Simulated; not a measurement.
Isolated molecules relaxed with PBE0-D4/def2-TZVP; ΔE leaves out vibrations. CCSD(T)/CBS is the MP2 limit (def2-TZVPP, def2-QZVPP) plus CCSD(T) − MP2 in def2-TZVPP, frozen cores. Functionals use def2-TZVPP. For Br outer-core shells are correlated without core-valence functions, which leaves a few kJ/mol of doubt a bond. Scalar relativity is left out up to krypton.

Consider the substitution at a C–C bond: `CC(C)Br` + `BN[SiH3]` → `BN(C)[SiH3]` + `CCBr`.

| level | ΔE (kJ/mol) |
| --- | --- |
| PBE-D4 | 39.2 |
| r2SCAN | 44.1 |

Q: What does CCSD(T)/CBS give? (Estimate.)

A: the program gave: +45.1 kJ/mol. The listed levels differ from it by -5.9, -1.0 kJ/mol.

Largest T1 diagnostic among the species: 0.012.

Leaving LDA and LC-ωPBE aside and taking each functional with its dispersion term where it has one, the values, not all of them listed here, spread over 8.3 kJ/mol, from BLYP-D4 to B97M-V. At CCSD(T), def2-SVP lies −3.7 kJ/mol from the extrapolated value and def2-TZVPP −1.9 kJ/mol.

CCSD(T)/CBS has its own doubt, a few kJ/mol and more with outer-core shells, so smaller differences from it don't rank the levels.

Wall times of runs on species here (8 to 12 atoms): LC-wPBE/def2-TZVPP single point (2 runs), 1.1 to 2.7 s each on 4 threads; CCSD(T)/def2-TZVPP single point (4 runs), 13 s to 11 min each on 2 to 4 threads. They ran on Arm Neoverse V1 or Arm Neoverse V2 (where recorded). Some hosts were shared with other jobs. The program was a development build.
